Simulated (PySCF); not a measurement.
States of one metal complex from SC-NEVPT2 in the d shell, PySCF, above the ground state:

```json
{"2S+1": "5", "degeneracy": "1", "energy / cm⁻¹": "0", "f (electric dipole)": "–"}
{"2S+1": "5", "degeneracy": "2", "energy / cm⁻¹": "1387", "f (electric dipole)": "0"}
{"2S+1": "5", "degeneracy": "2", "energy / cm⁻¹": "6715", "f (electric dipole)": "3.3e-05"}
{"2S+1": "3", "degeneracy": "2", "energy / cm⁻¹": "21178", "f (electric dipole)": "–"}
{"2S+1": "3", "degeneracy": "1", "energy / cm⁻¹": "21227", "f (electric dipole)": "–"}
{"2S+1": "3", "degeneracy": "1", "energy / cm⁻¹": "21234", "f (electric dipole)": "–"}
{"2S+1": "3", "degeneracy": "2", "energy / cm⁻¹": "21243", "f (electric dipole)": "–"}
{"2S+1": "3", "degeneracy": "2", "energy / cm⁻¹": "21843", "f (electric dipole)": "–"}
{"2S+1": "3", "degeneracy": "2", "energy / cm⁻¹": "21857", "f (electric dipole)": "–"}
{"2S+1": "3", "degeneracy": "1", "energy / cm⁻¹": "22512", "f (electric dipole)": "–"}
{"2S+1": "3", "degeneracy": "1", "energy / cm⁻¹": "22841", "f (electric dipole)": "–"}
{"2S+1": "3", "degeneracy": "2", "energy / cm⁻¹": "22894", "f (electric dipole)": "–"}
```

Problem. Which of these complexes, all computed at model or optimised geometries, gave the data?
A. [Fe(NCS)4]2- (d6, tetrahedral)
B. [CrF3]- (d4, trigonal planar)
C. [FeCl3]- (d6, trigonal planar)
D. [FeF5]3- (d6, square pyramidal)

Solution. C. [FeCl3]- (d6, trigonal planar) has 5A1', then 5E'' at 1387, 5E' at 6715 cm⁻¹ (NEVPT2). The others: [CrF3]- (d4, trigonal planar) has 5E', then 5E'' at 10036, 5A1' at 12624 cm⁻¹ (NEVPT2); [Fe(NCS)4]2- (d6, tetrahedral) has 5E-like, then 5E-like at 269, 5T2-like at 4333 cm⁻¹ (NEVPT2); [FeF5]3- (d6, square pyramidal) has 5E, then 5B2 at 1372, 5A1 at 2610 cm⁻¹ (NEVPT2).

On [FeCl3]-: The geometry is a model, and the complex may not exist in this form. NEVPT2 lifts 5E' from 5348 to 6715 cm⁻¹; on the d shell alone such lifts tend to overshoot.

Time and hardware: 4 timed runs behind this (inputs of 4 to 13 atoms) took 7.4 to 49 s of wall time each, on one thread of Arm Neoverse V1 or Arm Neoverse V2. The hosts were shared with other jobs, which can slow a run.
